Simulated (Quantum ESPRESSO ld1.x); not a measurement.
The run below uses ld1.x (Quantum ESPRESSO 7.5).

```
 &input
    atom='Fm',
    iswitch=1,
    rel=2,
    dft='PBESOL',
    config='[Hg]',
    rel_dist='average',
    verbosity='high',
    lsmall=.true.,
    prefix='ld1',
    max_out_wfc=37,
    file_charge='ld1.rho',
 /
```

It prints (banner and zero overlaps left out):

```
     Program LD1 v.7.5 starts

     --------------------------- All-electron run ----------------------------

     dirac relativistic calculation

     atomic number is100.00
     dft =PBESOL   lsd =0 sic =0 latt =0  beta=0.20 tr2=1.0E-14
     Exchange-correlation= PBESOL
                           (   1   4  10   8   0   0   0)
     mesh =2153 r(mesh) = 100.56757 a.u. xmin = -8.00 dx = 0.00800
     1 Ry =  13.60569312 eV, c = 137.03599908

     n l j   nl                  e(Ry)          e(Ha)          e(eV)
     Spin orbit split results
     1 0 0.5 1S 1( 2.00)  -10508.765653169   -5254.382826584-142979.0405785
     2 0 0.5 2S 1( 2.00)   -2054.685140520   -1027.342570260 -27955.4154863
     2 1 0.5 2P 1( 2.00)   -1986.340005784    -993.170002892 -27025.5325566
     2 1 1.5 2P 1( 4.00)   -1556.175725762    -778.087862881 -21172.8493702
     3 0 0.5 3S 1( 2.00)    -557.015366425    -278.507683213  -7578.5801404
     3 1 0.5 3P 1( 2.00)    -526.200183147    -263.100091573  -7159.3182132
     3 1 1.5 3P 1( 4.00)    -424.872998821    -212.436499411  -5780.6916382
     4 0 0.5 4S 1( 2.00)    -172.677024001     -86.338512000  -2349.3905979
     4 1 0.5 4P 1( 2.00)    -158.519623769     -79.259811885  -2156.7693550
     4 1 1.5 4P 1( 4.00)    -130.858896560     -65.429448280  -1780.4259890
     3 2 1.5 3D 1( 4.00)    -378.214698795    -189.107349397  -5145.8731264
     3 2 2.5 3D 1( 6.00)    -358.787845131    -179.393922565  -4881.5573171
     5 0 0.5 5S 1( 2.00)     -64.011357249     -32.005678625   -870.9188831
     5 1 0.5 5P 1( 2.00)     -58.079742444     -29.039871222   -790.2151524
     5 1 1.5 5P 1( 4.00)     -50.412333240     -25.206166620   -685.8947357
     4 2 1.5 4D 1( 4.00)    -109.025195965     -54.512597982  -1483.3633590
     4 2 2.5 4D 1( 6.00)    -104.110102104     -52.055051052  -1416.4901002
     6 0 0.5 6S 1( 2.00)     -31.277006749     -15.638503374   -425.5453556
     5 2 1.5 5D 1( 4.00)     -41.606114647     -20.803057324   -566.0800279
     5 2 2.5 5D 1( 6.00)     -40.357308750     -20.178654375   -549.0891581
     4 3 2.5 4F 1( 6.00)     -75.411534685     -37.705767342  -1026.0261989
     4 3 3.5 4F 1( 8.00)     -74.035899620     -37.017949810  -1007.3097303
     Averaged results
     1 0     1S 1( 2.00)  -10508.765653169   -5254.382826584-142979.0405785
     2 0     2S 1( 2.00)   -2054.685140520   -1027.342570260 -27955.4154863
     2 1     2P 1( 6.00)   -1699.563819103    -849.781909551 -23123.7437657
     3 0     3S 1( 2.00)    -557.015366425    -278.507683213  -7578.5801404
     3 1     3P 1( 6.00)    -458.648726930    -229.324363465  -6240.2338299
     4 0     4S 1( 2.00)    -172.677024001     -86.338512000  -2349.3905979
     4 1     4P 1( 6.00)    -140.079138963     -70.039569482  -1905.8737777
     3 2     3D 1(10.00)    -366.558586596    -183.279293298  -4987.2836408
     5 0     5S 1( 2.00)     -64.011357249     -32.005678625   -870.9188831
     5 1     5P 1( 6.00)     -52.968136308     -26.484068154   -720.6682079
     4 2     4D 1(10.00)    -106.076139648     -53.038069824  -1443.2394037
     6 0     6S 1( 2.00)     -31.277006749     -15.638503374   -425.5453556
     5 2     5D 1(10.00)     -40.856831109     -20.428415554   -555.8855060
     4 3     4F 1(14.00)     -74.625457505     -37.312728752  -1015.3310740

     final scf error:  8.3E-15 reached in  32 iterations

     Etot =  -69573.422934 Ry,  -34786.711467 Ha, -946594.641954 eV

     Ekin =   90316.818281 Ry,   45158.409141 Ha, 1228822.913380 eV
     Encl = -181669.572320 Ry,  -90834.786160 Ha,-2471740.450767 eV
     Eh   =   22848.539606 Ry,   11424.269803 Ha,  310870.218191 eV
     Exc  =   -1069.208502 Ry,    -534.604251 Ha,  -14547.322758 eV

     normalization and overlap integrals

     s(1S/1S) =  1.000000  <r> =   0.0120  <r2> =    0.0002  r(max) =   0.0069
     LC norm =  0.84396204 + SC norm =  0.15603796 =  1.00000000
     s(2S/2S) =  1.000000  <r> =   0.0494  <r2> =    0.0030  r(max) =   0.0422
     LC norm =  0.96260089 + SC norm =  0.03739911 =  1.00000000
     s(2P/2P) =  1.000000  <r> =   0.0395  <r2> =    0.0020  r(max) =   0.0302
     LC norm =  0.96248054 + SC norm =  0.03751946 =  1.00000000
     s(2P/2P) =  1.000000  <r> =   0.0509  <r2> =    0.0032  r(max) =   0.0396
     LC norm =  0.96951906 + SC norm =  0.03048094 =  1.00000000
     s(3S/3S) =  1.000000  <r> =   0.1292  <r2> =    0.0193  r(max) =   0.1204
     LC norm =  0.98701929 + SC norm =  0.01298071 =  1.00000000
     s(3P/3P) =  1.000000  <r> =   0.1208  <r2> =    0.0172  r(max) =   0.1111
     LC norm =  0.98706910 + SC norm =  0.01293090 =  1.00000000
     s(3P/3P) =  1.000000  <r> =   0.1412  <r2> =    0.0232  r(max) =   0.1304
     LC norm =  0.98914957 + SC norm =  0.01085043 =  1.00000000
     s(4S/4S) =  1.000000  <r> =   0.2783  <r2> =    0.0877  r(max) =   0.2679
     LC norm =  0.99511519 + SC norm =  0.00488481 =  1.00000000
     s(4P/4P) =  1.000000  <r> =   0.2754  <r2> =    0.0865  r(max) =   0.2615
     LC norm =  0.99522306 + SC norm =  0.00477694 =  1.00000000
     s(4P/4P) =  1.000000  <r> =   0.3140  <r2> =    0.1120  r(max) =   0.2996
     LC norm =  0.99602386 + SC norm =  0.00397614 =  1.00000000
     s(3D/3D) =  1.000000  <r> =   0.1211  <r2> =    0.0172  r(max) =   0.1001
     LC norm =  0.98925415 + SC norm =  0.01074585 =  1.00000000
     s(3D/3D) =  1.000000  <r> =   0.1270  <r2> =    0.0188  r(max) =   0.1051
     LC norm =  0.98974140 + SC norm =  0.01025860 =  1.00000000
     s(5S/5S) =  1.000000  <r> =   0.5563  <r2> =    0.3456  r(max) =   0.5373
     LC norm =  0.99823166 + SC norm =  0.00176834 =  1.00000000
     s(5P/5P) =  1.000000  <r> =   0.5703  <r2> =    0.3646  r(max) =   0.5504
     LC norm =  0.99832777 + SC norm =  0.00167223 =  1.00000000
     s(5P/5P) =  1.000000  <r> =   0.6403  <r2> =    0.4585  r(max) =   0.6205
     LC norm =  0.99859792 + SC norm =  0.00140208 =  1.00000000
     s(4D/4D) =  1.000000  <r> =   0.3073  <r2> =    0.1088  r(max) =   0.2856
     LC norm =  0.99623745 + SC norm =  0.00376255 =  1.00000000
     s(4D/4D) =  1.000000  <r> =   0.3183  <r2> =    0.1164  r(max) =   0.2949
     LC norm =  0.99641986 + SC norm =  0.00358014 =  1.00000000
     s(6S/6S) =  1.000000  <r> =   1.0182  <r2> =    1.1489  r(max) =   1.0109
     LC norm =  0.99928250 + SC norm =  0.00071750 =  1.00000000
     s(5D/5D) =  1.000000  <r> =   0.6785  <r2> =    0.5185  r(max) =   0.6459
     LC norm =  0.99877106 + SC norm =  0.00122894 =  1.00000000
     s(5D/5D) =  1.000000  <r> =   0.6983  <r2> =    0.5486  r(max) =   0.6669
     LC norm =  0.99882482 + SC norm =  0.00117518 =  1.00000000
     s(4F/4F) =  1.000000  <r> =   0.3000  <r2> =    0.1044  r(max) =   0.2473
     LC norm =  0.99675511 + SC norm =  0.00324489 =  1.00000000
     s(4F/4F) =  1.000000  <r> =   0.3052  <r2> =    0.1079  r(max) =   0.2513
     LC norm =  0.99683002 + SC norm =  0.00316998 =  1.00000000

     LC charge = 79.07392381 + SC charge =  0.92607619 = 80.00000000

     ------------------------ End of All-electron run ------------------------
```

Run on one thread of a shared host, so times are rough (Intel(R) Xeon(R) Processor @ 2.60GHz): 0.8 s of CPU time, 0.81 s wall, 32 iterations on 2153 mesh points.
